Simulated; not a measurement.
trans-Zr(py)2Cl4 (C₁₀H₁₀Cl₄N₂Zr). Total charge 0; singlet. Geometry PBE-D4/def2-SVP, basis def2-TZVP.

```xyz
27

C    -3.176   -0.627   -0.351
C    -4.556   -0.613   -0.129
C    -5.065    0.151    0.932
C    -4.170    0.874    1.733
C    -2.802    0.809    1.449
C     3.081   -1.046    0.112
C     4.458   -1.122   -0.117
C     5.065   -0.154   -0.930
C     4.268    0.856   -1.487
C     2.897    0.865   -1.212
Cl   -0.129   -1.442   -1.951
Cl    0.656    1.431    1.853
Cl   -0.062   -1.932    1.470
Cl   -0.465    1.953   -1.374
N    -2.316    0.072    0.425
N     2.316   -0.069   -0.426
Zr    0.000    0.002   -0.001
H    -2.722   -1.209   -1.170
H    -5.218   -1.196   -0.784
H    -6.146    0.182    1.131
H    -4.521    1.487    2.576
H    -2.055    1.356    2.046
H     2.553   -1.779    0.744
H     5.041   -1.933    0.342
H     6.147   -0.187   -1.128
H     4.697    1.637   -2.130
H     2.224    1.634   -1.624
```

| run | HOMO (eV) | LUMO (eV) |
| --- | --- | --- |
| A | -6.20 | -3.07 |
| B | -7.52 | -2.27 |
| C | -6.53 | -2.99 |
| D | -10.23 | -0.21 |

In the def2 sets Zr takes a core potential; there is no spin–orbit coupling. LC-ωPBE has ω = 0.4 bohr⁻¹. Single mean-field runs in def2-TZVP are fitted with def2-universal-jkfit. No other spin state of charge 0 was run. Another isomer (singlet) lies 0.14 eV lower at PBE0-D4/def2-TZVP; other spin states weren't run for this one.

Task: The runs used LC-ωPBE, PBE, PBE0, r2SCAN. Estimate which is which.

Result: A PBE (0 % exact exchange); B PBE0 (25 % exact exchange); C r2SCAN (0 % exact exchange); D LC-ωPBE (range-separated). Exact exchange lowers occupied and raises empty levels; among semilocal functionals meta-GGAs tend to open the gap a little, and such runs are hard to tell apart. The gap grows from 3.13 eV (PBE) to 10.02 eV (LC-ωPBE). The restricted singlet is unstable towards broken spin symmetry in Hartree–Fock (as tested in another run); at PBE-D4/def2-TZVP, PBE0-D4/def2-TZVP, r2SCAN-D4/def2-TZVP, LC-ωPBE/def2-TZVP this wasn't settled.

Wall times with 27 atoms in the input: LC-wPBE/def2-TZVP single point, 4.8 s; r2SCAN-D4/def2-TZVP single point, 4.9 s; PBE-D4/def2-TZVP single point, 5.5 s; PBE0-D4/def2-TZVP single point, 5.5 s. They ran on one NVIDIA H100 GPU, with 2 threads of AMD EPYC 7R13. Launch command: `dft run in.yaml --threads 2 --pin off --events-out ev --progress --plain --max-ram 22528MiB --backend cuda --devices 0, --max-vram 18GiB`. This isn't a like-for-like benchmark. The hosts and some GPUs were shared with other jobs. The program was a development build.
